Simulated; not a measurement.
Values are calculated unless marked as measured or tabulated.
Polarisability of neutral neon, [Ne], at imaginary frequency. Level of theory: non-relativistic Kohn-Sham, LDA (Slater exchange, VWN5 correlation), spin-unpolarised, spherical densities, point nucleus (a radial shooting solver on a logarithmic mesh with Libxc functionals). Response by self-consistent Sternheimer equations with the Hartree and adiabatic LDA kernel.

w (hartree)  alpha1(iw) (bohr^3)  alpha2(iw) (bohr^5)
0.00266                    3.050                9.669
0.0143                     3.049                9.667
0.0360                     3.044                9.652
0.0697                     3.028                9.603
0.118                      2.990                9.482
0.186                      2.908                9.225
0.280                      2.756                8.739
0.413                      2.506                7.926
0.605                      2.146                6.741
0.892                      1.696                5.254
1.35                       1.206                3.655
2.12                      0.7423                2.179
3.59                      0.3704                1.038
6.94                      0.1320               0.3460
17.5                     0.02546              0.06120

Static values: alpha1 = 3.050 bohr^3 (0.4519 angstrom^3; uncoupled 3.481), alpha2 = 9.669 bohr^5, alpha3 = 65.14 bohr^7. C6 = 7.390, C8 = 114.6, triple-dipole C9 = 15.68 atomic units. One-pole (London) frequency 4 C6 / (3 alpha1^2) = 1.059 hartree, against 0.498 for minus the highest occupied eigenvalue. The dipole shielding factor is 1.000, as the force sum rule N/Z = 1.000 demands. Recommended static value: 2.6611 bohr^3 (Schwerdtfeger and Nagle, 2023 table).

The calculation behind this took 4.2 s of wall time on one thread (processor not recorded).
